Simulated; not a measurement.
The gradient vanishes at this geometry of [W(O)F4]+ (point group C2v).

```xyz
6

W     -0.1034    -0.0064    -0.0449
O      1.5814     0.0977     0.6857
F     -0.6176     1.2110    -1.2587
F     -0.4588     1.0519     1.3880
F      0.8077    -1.0305    -1.2367
F     -1.2093    -1.3237     0.4667
```
Charge +1, spin multiplicity 2.

### Question
Minimum or saddle, according to r2SCAN/def2-TZVP with def2 ECPs, unrestricted?

### Answer
Minimum. Harmonic wavenumbers (cm⁻¹): 115, 172, 197, 221, 228, 258, 289, 684, 754, 785, 803, 807. No other multiplicity that converged ends lower. At this point <S²> = 0.76.  Spin–orbit coupling is left out, which matters for heavy atoms.
